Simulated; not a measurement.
Reaction (atomization): `C[O][GeH]([CH3])[SeH]` → 2 C• + Ge• + 8 H• + O• + Se•

Gas-phase electronic energies from the program, PBE0-D4/def2-TZVP geometries. CCSD(T)/CBS adds triple-zeta CCSD(T) − MP2 to the extrapolated MP2 energy (def2 sets, frozen cores). This one scheme is used for every species, atoms too. Functionals use def2-TZVPP. B3LYP here is the variant with VWN-RPA as its local correlation; programs differ in this. Open shells (•) are unrestricted, without spin–orbit coupling. Spin–orbit coupling would lower the free atoms: a little for C, O; clearly for Ge, Se. For Ge, Se outer-core shells are correlated without core-valence functions, so the limit isn't a true one: a few kJ/mol of doubt a bond, and 10 to 20 or more in all where bonds break to atoms. Scalar relativity is left out up to krypton. One conformer a species, not always the lowest.

`C[O][GeH]([CH3])[SeH]`:

Cartesian coordinates in Å:
```
C 1.567 0.915 0.805
O 0.652 1.413 -0.139
Ge -0.466 0.294 -0.954
C -1.687 -0.494 0.338
Se 0.740 -1.414 -2.056
H 2.211 0.136 0.378
H 2.201 1.743 1.129
H 1.066 0.504 1.692
H -1.126 1.168 -2.026
H -1.136 -1.103 1.056
H -2.211 0.299 0.874
H -2.413 -1.125 -0.175
H 0.603 -2.334 -0.921
```

```tsv
level	ΔE (kJ/mol)	difference from CCSD(T)/CBS
PBE0-D4	4473.0	-28.7
ωB97X-V	4498.3	-3.4
B2PLYP	4426.3	-75.4
PBE	4509.8	8.1
PBE0	4447.1	-54.6
B3LYP	4421.3	-80.4
MP2/def2-TZVPP	4438.0	-63.7
MP2/def2-QZVPP	4497.4	-4.3
SCS-MP2/def2-QZVPP	4493.5	-8.2
HF/CBS(def2)	3240.6	-1261.1
CCSD(T)/CBS	4501.7	0
```

Largest T1 diagnostic among the species: 0.011.

The D4 term adds +48.3 kJ/mol with B3LYP and +25.9 kJ/mol with PBE0; it sums over pairs of atoms, weighted by their polarisabilities, and B3LYP, whose exchange is more repulsive, gets the larger term. From PBE to PBE0 (25 % exact exchange), in def2-TZVPP and without D4, ΔE moves by −62.6 kJ/mol: exact exchange takes away binding that semilocal exchange gives to molecules.

For atomizations the MP2-based limit and the directly extrapolated one differ by several kJ/mol either way, and by 10 to 25 for some Ge, Se and Sn compounds, so smaller differences from it don't rank the levels.

Wall-clock times of runs on species here (13 atoms): wB97X-V/def2-TZVPP single point, 14 s; PBE0-D4/def2-TZVPP single point, 15 s; MP2/def2-QZVPP single point, 16 s; CCSD(T)/def2-TZVPP single point, 23 s; PBE0-D4/def2-TZVP relaxation, 52 s. They ran on one NVIDIA H100 GPU, with 2 threads of AMD EPYC 7R13. The hosts and some GPUs were shared, and the program was a development build.
